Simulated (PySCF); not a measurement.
PySCF input for C₄H₈BN, SMILES C#CCB(N)C, PBE/def2-TZVP. The structure is a stationary point at PBE-D3(BJ)/def2-SVP. This is a generated structure with no PubChem entry under its InChIKey; it may be hypothetical. One conformer was computed; it need not be the lowest.

```python
import numpy as np
from pyscf import gto, scf, dft, lo
from pyscf.data import radii
from pyscf.prop.polarizability import rks as pol

mol = gto.M(
    atom='''
    C     2.33322349   -0.23259725    1.26141775
    C     1.59884224   -0.20750936    0.28191410
    C     0.67975700   -0.15763112   -0.84769230
    B    -0.82918659    0.12916281   -0.36092615
    C    -1.55649227   -0.88318390    0.61099096
    N    -1.47056608    1.28767770   -0.82509668
    H     2.99243690   -0.25924445    2.11662746
    H     1.02489293    0.60168813   -1.58454315
    H     0.69587127   -1.13699061   -1.37933138
    H    -2.57398615   -0.57069284    0.92199469
    H    -1.63831582   -1.88588009    0.13771321
    H    -0.94338050   -1.03332939    1.52499028
    H    -1.02689940    1.97088408   -1.44013113
    H    -2.42270656    1.53953721   -0.55679535
    ''',
    basis='def2-TZVP',
    charge=0,
    spin=0,
    max_memory=1600,
    verbose=4,
)
mf = dft.RKS(mol, xc='pbe').density_fit(auxbasis='def2-universal-jkfit')
mf.grids.level = 3
mf.conv_tol = 1e-10
mf.max_cycle = 100
mf.kernel()
mf.analyze()

# [left out here: the lines that compute and print the populations, bond orders and multipoles]
```

Output:

```
PySCF version 2.14.0

[INPUT] verbose = 4
[INPUT] num. atoms = 14
[INPUT] num. electrons = 44
[INPUT] charge = 0
[INPUT] spin (= nelec alpha-beta = 2S) = 0
[INPUT] symmetry False subgroup None
[INPUT] Mole.unit = angstrom
[INPUT] Symbol           X                Y                Z      unit          X                Y                Z       unit  Magmom
[INPUT]  1 C      2.333223490000  -0.232597250000   1.261417750000 AA    4.409153383502  -0.439545099827   2.383734076165 Bohr   0.0
[INPUT]  2 C      1.598842240000  -0.207509360000   0.281914100000 AA    3.021373949986  -0.392135858684   0.532740439653 Bohr   0.0
[INPUT]  3 C      0.679757000000  -0.157631120000  -0.847692300000 AA    1.284554561256  -0.297879645508  -1.601906284903 Bohr   0.0
[INPUT]  4 B     -0.829186590000   0.129162810000  -0.360926150000 AA   -1.566935561262   0.244082336379  -0.682051574694 Bohr   0.0
[INPUT]  5 C     -1.556492270000  -0.883183900000   0.610990960000 AA   -2.941344105303  -1.668975688625   1.154605578985 Bohr   0.0
[INPUT]  6 N     -1.470566080000   1.287677700000  -0.825096680000 AA   -2.778967139275   2.433358189710  -1.559206751488 Bohr   0.0
[INPUT]  7 H      2.992436900000  -0.259244450000   2.116627460000 AA    5.654886186042  -0.489901009814   3.999846207134 Bohr   0.0
[INPUT]  8 H      1.024892930000   0.601688130000  -1.584543150000 AA    1.936766944703   1.137025778102  -2.994352586056 Bohr   0.0
[INPUT]  9 H      0.695871270000  -1.136990610000  -1.379331380000 AA    1.315006118253  -2.148600859102  -2.606558543218 Bohr   0.0
[INPUT] 10 H     -2.573986150000  -0.570692840000   0.921994690000 AA   -4.864128871924  -1.078453168850   1.742317452403 Bohr   0.0
[INPUT] 11 H     -1.638315820000  -1.885880090000   0.137713210000 AA   -3.095968205342  -3.563796873870   0.260240250635 Bohr   0.0
[INPUT] 12 H     -0.943380500000  -1.033329390000   1.524990280000 AA   -1.782730776255  -1.952709543564   2.881813971824 Bohr   0.0
[INPUT] 13 H     -1.026899400000   1.970884080000  -1.440131130000 AA   -1.940558623480   3.724431134465  -2.721453419160 Bohr   0.0
[INPUT] 14 H     -2.422706560000   1.539537210000  -0.556795350000 AA   -4.578251878587   2.909303685477  -1.052190718931 Bohr   0.0

nuclear repulsion = 194.495936322302
number of shells = 98
number of NR pGTOs = 340
number of NR cGTOs = 234
basis = def2-TZVP
ecp = {}


[settings echo left out]
init E= -236.818154452576
  HOMO = -0.316294562930405  LUMO = -0.0863052555676269  gap/eV = 6.25833
cycle= 1 E= -236.457274368075  delta_E= 0.361  |g|= 0.731  |ddm|=  3.1
  HOMO = -0.117511819741122  LUMO = 0.0226269776967793  gap/eV = 3.81337
cycle= 2 E= -236.276371315775  delta_E= 0.181  |g|=  1.1  |ddm|= 1.98
  HOMO = -0.214079464720787  LUMO = -0.0198709078129174  gap/eV = 5.28468
cycle= 3 E= -236.59183863437  delta_E= -0.315  |g|= 0.147  |ddm|= 1.45
  HOMO = -0.221865701927426  LUMO = -0.0145142818308404  gap/eV = 5.64232
cycle= 4 E= -236.593449699895  delta_E= -0.00161  |g|= 0.121  |ddm|= 0.161
  HOMO = -0.219534760752297  LUMO = -0.0144758842848519  gap/eV = 5.57994
cycle= 5 E= -236.596622541865  delta_E= -0.00317  |g|= 0.046  |ddm|= 0.0905
  HOMO = -0.21724474313018  LUMO = -0.0136802841129825  gap/eV = 5.53927
cycle= 6 E= -236.597130584467  delta_E= -0.000508  |g|= 0.0105  |ddm|= 0.0353
  HOMO = -0.21729035434326  LUMO = -0.0140001927866106  gap/eV = 5.53181
cycle= 7 E= -236.597155751254  delta_E= -2.52e-05  |g|= 0.00233  |ddm|= 0.00996
  HOMO = -0.217472817923373  LUMO = -0.0139816772230642  gap/eV = 5.53728
cycle= 8 E= -236.597157098981  delta_E= -1.35e-06  |g|= 0.000596  |ddm|= 0.00285
  HOMO = -0.217435480980077  LUMO = -0.0140083410754743  gap/eV = 5.53553
cycle= 9 E= -236.59715719655  delta_E= -9.76e-08  |g|= 0.000146  |ddm|= 0.000833
  HOMO = -0.217445682472966  LUMO = -0.0140099076962817  gap/eV = 5.53577
cycle= 10 E= -236.59715720277  delta_E= -6.22e-09  |g|= 3.8e-05  |ddm|= 0.000266
  HOMO = -0.217443223408505  LUMO = -0.0140076408827226  gap/eV = 5.53576
cycle= 11 E= -236.597157203143  delta_E= -3.74e-10  |g|= 1.14e-05  |ddm|= 5.09e-05
  HOMO = -0.217443369842486  LUMO = -0.0140077605902283  gap/eV = 5.53576
cycle= 12 E= -236.597157203174  delta_E= -3.11e-11  |g|= 2.21e-06  |ddm|= 1.25e-05
  HOMO = -0.217443308319747  LUMO = -0.0140078452861243  gap/eV = 5.53576
Extra cycle  E= -236.597157203172  delta_E= 1.76e-12  |g|= 3.54e-06  |ddm|= 4.84e-06
converged SCF energy = -236.597157203172
**** SCF Summaries ****
Total Energy =                        -236.597157203172429
Nuclear Repulsion Energy =             194.495936322302072
One-electron Energy =                 -703.256316461914707
Two-electron Energy =                  272.163222936440206
Two-electron Coulomb Energy =          307.433892268110640
DFT Exchange-Correlation Energy =      -35.270669331670405
HOMO-LUMO gap [eV] =                     5.535760914765333
**** MO energy ****
MO #1   energy= -13.9860274522987  occ= 2
MO #2   energy= -9.88696890606871  occ= 2
[...]
pop of  2 C 4f-2          0.00017
pop of  2 C 4f-1          0.00006
pop of  2 C 4f+0          0.00009
pop of  2 C 4f+1          0.00033
pop of  2 C 4f+2          0.00103
pop of  2 C 4f+3          0.00012
pop of  3 B 1s            1.99958
pop of  3 B 2s            0.77191
pop of  3 B 3s            0.00307
pop of  3 B 4s            0.00026
pop of  3 B 5s            0.00056
pop of  3 B 2px           0.73970
pop of  3 B 2py           0.67827
pop of  3 B 2pz           0.59522
pop of  3 B 3px           0.00530
pop of  3 B 3py           0.00522
pop of  3 B 3pz           0.00381
pop of  3 B 4px           0.00079
pop of  3 B 4py           0.00119
pop of  3 B 4pz           0.00091
pop of  3 B 3dxy          0.00071
pop of  3 B 3dyz          0.00144
pop of  3 B 3dz^2         0.00102
pop of  3 B 3dxz          0.00111
pop of  3 B 3dx2-y2       0.00147
pop of  3 B 4dxy          0.00037
pop of  3 B 4dyz          0.00016
pop of  3 B 4dz^2         0.00019
pop of  3 B 4dxz          0.00029
pop of  3 B 4dx2-y2       0.00029
pop of  3 B 4f-3          0.00017
pop of  3 B 4f-2          0.00029
pop of  3 B 4f-1          0.00018
pop of  3 B 4f+0          0.00027
pop of  3 B 4f+1          0.00023
pop of  3 B 4f+2          0.00025
pop of  3 B 4f+3          0.00023
pop of  4 C 1s            1.99985
pop of  4 C 2s            1.03834
pop of  4 C 3s            0.00191
pop of  4 C 4s            0.00104
pop of  4 C 5s            0.00003
pop of  4 C 2px           1.12150
pop of  4 C 2py           1.14581
pop of  4 C 2pz           1.14379
pop of  4 C 3px           0.00184
pop of  4 C 3py           0.00128
pop of  4 C 3pz           0.00103
pop of  4 C 4px           0.00042
pop of  4 C 4py           0.00034
pop of  4 C 4pz           0.00022
pop of  4 C 3dxy          0.00029
pop of  4 C 3dyz          0.00053
pop of  4 C 3dz^2         0.00026
pop of  4 C 3dxz          0.00068
pop of  4 C 3dx2-y2       0.00063
pop of  4 C 4dxy          0.00007
pop of  4 C 4dyz          0.00010
pop of  4 C 4dz^2         0.00016
pop of  4 C 4dxz          0.00025
pop of  4 C 4dx2-y2       0.00032
pop of  4 C 4f-3          0.00031
pop of  4 C 4f-2          0.00033
pop of  4 C 4f-1          0.00001
pop of  4 C 4f+0          0.00008
pop of  4 C 4f+1          0.00047
pop of  4 C 4f+2          0.00072
pop of  4 C 4f+3          0.00007
pop of  5 N 1s            1.99989
pop of  5 N 2s            1.24653
pop of  5 N 3s            0.00199
pop of  5 N 4s            0.00093
pop of  5 N 5s            0.00002
pop of  5 N 2px           1.28935
pop of  5 N 2py           1.37550
pop of  5 N 2pz           1.47582
pop of  5 N 3px           0.00295
pop of  5 N 3py           0.00387
pop of  5 N 3pz           0.00827
pop of  5 N 4px           0.00055
pop of  5 N 4py           0.00035
pop of  5 N 4pz           0.00051
pop of  5 N 3dxy          0.00087
pop of  5 N 3dyz          0.00159
pop of  5 N 3dz^2         0.00065
pop of  5 N 3dxz          0.00079
pop of  5 N 3dx2-y2       0.00057
pop of  5 N 4dxy          0.00012
pop of  5 N 4dyz          0.00021
pop of  5 N 4dz^2         0.00009
pop of  5 N 4dxz          0.00004
pop of  5 N 4dx2-y2       0.00011
pop of  5 N 4f-3          0.00018
pop of  5 N 4f-2          0.00055
pop of  5 N 4f-1          0.00026
pop of  5 N 4f+0          0.00030
pop of  5 N 4f+1          0.00018
pop of  5 N 4f+2          0.00024
pop of  5 N 4f+3          0.00052
pop of  6 H 1s            0.82123
pop of  6 H 2s            0.00603
pop of  6 H 3s            0.00370
pop of  6 H 2px           0.00052
pop of  6 H 2py           0.00020
pop of  6 H 2pz           0.00071
pop of  7 H 1s            0.86577
pop of  7 H 2s            0.00404
pop of  7 H 3s            0.00236
pop of  7 H 2px           0.00020
pop of  7 H 2py           0.00026
pop of  7 H 2pz           0.00029
pop of  8 H 1s            0.84787
pop of  8 H 2s            0.00413
pop of  8 H 3s            0.00252
pop of  8 H 2px           0.00013
pop of  8 H 2py           0.00045
pop of  8 H 2pz           0.00020
pop of  9 H 1s            0.88442
pop of  9 H 2s            0.00348
pop of  9 H 3s            0.00202
pop of  9 H 2px           0.00044
pop of  9 H 2py           0.00010
pop of  9 H 2pz           0.00012
pop of  10 H 1s           0.86589
pop of  10 H 2s           0.00349
pop of  10 H 3s           0.00216
pop of  10 H 2px          0.00006
pop of  10 H 2py          0.00048
pop of  10 H 2pz          0.00015
pop of  11 H 1s           0.85466
pop of  11 H 2s           0.00359
pop of  11 H 3s           0.00233
pop of  11 H 2px          0.00022
pop of  11 H 2py          0.00010
pop of  11 H 2pz          0.00039
pop of  12 H 1s           0.75441
pop of  12 H 2s           0.00552
pop of  12 H 3s           0.00413
pop of  12 H 2px          0.00033
pop of  12 H 2py          0.00059
pop of  12 H 2pz          0.00103
pop of  13 H 1s           0.75165
pop of  13 H 2s           0.00554
pop of  13 H 3s           0.00417
pop of  13 H 2px          0.00065
pop of  13 H 2py          0.00038
pop of  13 H 2pz          0.00087
 [note: PySCF takes these on meta-Lowdin orbitals]
 ** Mulliken atomic charges  **
charge of    0C =     -0.26070
charge of    1C =     -0.01618
charge of    2C =     -0.31818
charge of    3B =      0.18556
charge of    4C =     -0.46270
charge of    5N =     -0.41379
charge of    6H =      0.16761
charge of    7H =      0.12706
charge of    8H =      0.14470
charge of    9H =      0.10941
charge of   10H =      0.12778
charge of   11H =      0.13871
charge of   12H =      0.23398
charge of   13H =      0.23673
Dipole moment(X, Y, Z, Debye): -1.57635,  1.20371, -1.09067
Mulliken charges [-0.2291  0.0316 -0.3423  0.1908 -0.4433 -0.4273  0.1474  0.1108  0.1313
  0.1037  0.1282  0.1481  0.2238  0.2263] spin [0. 0. 0. 0. 0. 0. 0. 0. 0. 0. 0. 0. 0. 0.]
lowdin charges [-0.1336 -0.1024 -0.1882 -0.6841 -0.2641  0.0808  0.1266  0.1696  0.1827
  0.1366  0.1526  0.1587  0.1815  0.1832] spin [0. 0. 0. 0. 0. 0. 0. 0. 0. 0. 0. 0. 0. 0.]
meta_lowdin charges [-0.2607 -0.0162 -0.3182  0.1856 -0.4627 -0.4138  0.1676  0.1271  0.1447
  0.1094  0.1278  0.1387  0.234   0.2367] spin [0. 0. 0. 0. 0. 0. 0. 0. 0. 0. 0. 0. 0. 0.]
IAO charges [-0.2861 -0.0101 -0.4139  0.2803 -0.5765 -0.5175  0.195   0.1563  0.174
  0.1378  0.1561  0.1674  0.2672  0.2701] spin [0. 0. 0. 0. 0. 0. 0. 0. 0. 0. 0. 0. 0. 0.]
bond order C1-C2: Mayer 2.726, Wiberg (Lowdin) 2.927
bond order C1-C3: Mayer 0.014, Wiberg (Lowdin) 0.272
bond order C2-C3: Mayer 1.099, Wiberg (Lowdin) 1.307
bond order C2-B4: Mayer 0.019, Wiberg (Lowdin) 0.222
bond order C3-B4: Mayer 0.955, Wiberg (Lowdin) 1.106
bond order C3-C5: Mayer -0.038, Wiberg (Lowdin) 0.108
bond order B4-C5: Mayer 1.050, Wiberg (Lowdin) 1.297
bond order C3-N6: Mayer 0.020, Wiberg (Lowdin) 0.131
bond order B4-N6: Mayer 1.440, Wiberg (Lowdin) 1.854
bond order C5-N6: Mayer -0.005, Wiberg (Lowdin) 0.133
bond order C1-H7: Mayer 1.021, Wiberg (Lowdin) 0.920
bond order C2-H7: Mayer -0.043, Wiberg (Lowdin) 0.123
bond order C3-H8: Mayer 0.930, Wiberg (Lowdin) 0.788
bond order C3-H9: Mayer 0.920, Wiberg (Lowdin) 0.775
bond order B4-H9: Mayer 0.022, Wiberg (Lowdin) 0.108
bond order B4-H10: Mayer 0.015, Wiberg (Lowdin) 0.115
bond order C5-H10: Mayer 0.952, Wiberg (Lowdin) 0.871
bond order B4-H11: Mayer 0.026, Wiberg (Lowdin) 0.126
bond order C5-H11: Mayer 0.936, Wiberg (Lowdin) 0.853
bond order B4-H12: Mayer 0.015, Wiberg (Lowdin) 0.126
bond order C5-H12: Mayer 0.942, Wiberg (Lowdin) 0.848
bond order B4-H13: Mayer 0.027, Wiberg (Lowdin) 0.131
bond order N6-H13: Mayer 0.906, Wiberg (Lowdin) 0.891
bond order B4-H14: Mayer 0.025, Wiberg (Lowdin) 0.131
bond order N6-H14: Mayer 0.906, Wiberg (Lowdin) 0.890
dipole / D [-1.5764  1.2037 -1.0907] traceless quadrupole (Buckingham) / D A [[-1.1146 -3.7896  3.1023]
 [-3.7896  0.202  -2.831 ]
 [ 3.1023 -2.831   0.9127]]
ESP charges [-0.6748  0.3609 -0.7989  0.8789 -0.812  -1.1133  0.3446  0.2137  0.2162
  0.173   0.1761  0.1932  0.4209  0.4216]
Isotropic polarizability 70.6435689207
Polarizability anisotropy 15.1279383363
 [note: both in bohr^3. This anisotropy is formed from the diagonal elements only and depends on the orientation; it leaves out xy = -4.16, xz = 12.56 and yz = -6.70, so the true, rotation-invariant anisotropy is much larger]
```

Self-consistency was reached.

Cost: very roughly 2.1 core-minutes.
